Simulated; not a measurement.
All-electron atom: the francium ion Fr72+ in [Ne] 3s2 3p3 (the NIST ground configuration).

All-electron calculation, scalar-relativistic Kohn-Sham, r2SCAN, spin-polarised, spherical densities, finite nucleus; open shells are filled with parallel spins first (spin-orbit coupling, left out, can overturn this in heavy ions); meta-GGA in the generalised Kohn-Sham scheme; Fermi nuclear charge, rms radius 5.6951 fm. Program: a radial shooting solver on a logarithmic mesh with Libxc functionals.

Energy parts (eV):
| part | energy |
|---|---|
| total | -481995.91 |
| kinetic | 576686.58 |
| electron-nucleus | -1093094.96 |
| Hartree | 39837.65 |
| exchange-correlation | -5425.17 |

Orbitals (lengths in bohr, moments of r in powers of bohr; r(max) is where P^2 peaks; r(90%) holds 90 % of the orbital's charge):
| orbital | occ. | eigenvalue (eV) | <1/r> | r(max) | <r^2> | r(90%) |
|---|---|---|---|---|---|---|
| 1s up | 1 | -107890.5 | 111.4 | 0.008952 | 0.0003054 | 0.0273 |
| 1s down | 1 | -107868.4 | 111.4 | 0.008951 | 0.0003054 | 0.0272 |
| 2s up | 1 | -24784.34 | 26.52 | 0.05224 | 0.004498 | 0.0958 |
| 2s down | 1 | -24775.44 | 26.51 | 0.05226 | 0.004494 | 0.0957 |
| 2p up | 3 | -21947.95 | 22.75 | 0.04393 | 0.003887 | 0.0919 |
| 2p down | 3 | -21930.31 | 22.74 | 0.04397 | 0.003885 | 0.0919 |
| 3s up | 1 | -9963.389 | 10.56 | 0.1419 | 0.02558 | 0.218 |
| 3s down | 1 | -9902.731 | 10.54 | 0.1419 | 0.02565 | 0.218 |
| 3p up | 3 | -9135.426 | 9.492 | 0.1414 | 0.02589 | 0.222 |
| 3p down | 0 | -9075.612 | 9.481 | 0.1414 | 0.02597 | 0.222 |
| 3d up | 0 | -8517.316 | 8.859 | 0.1130 | 0.02036 | 0.202 |
| 3d down | 0 | -8469.648 | 8.878 | 0.1126 | 0.02031 | 0.202 |
| 4s up | 0 | -5241.609 | 5.570 | 0.2824 | 0.08845 | 0.395 |
| 4s down | 0 | -5195.738 | 5.609 | 0.2818 | 0.08785 | 0.394 |

The highest occupied level is 3p up at -9135.4 eV. For comparison, the ionisation energy in NIST's Atomic Spectra Database is 8950 eV (theoretical). In exact Kohn-Sham theory the highest level is minus the ionisation energy, but local and semilocal functionals leave it too shallow, through self-interaction and a potential that decays too fast; potentials with the right tail come closer. The electron density at the nucleus is 4.45e+06 e/bohr^3 (large components only). Summed over all electrons, <r^2> = 0.1618 bohr^2, which gives a Langevin (diamagnetic) susceptibility term of -0.128 x 10^-6 cm^3/mol. The density falls to 0.001 e/bohr^3 at r = 0.47 bohr. Spin moment in Bohr magnetons: 3. The spin density at the nucleus is -35.4 e/bohr^3 (1s -537.1, 2s 225.0, 3s 276.6).

Timing: the run behind this took 0.09 s of wall time on one thread (processor not recorded).
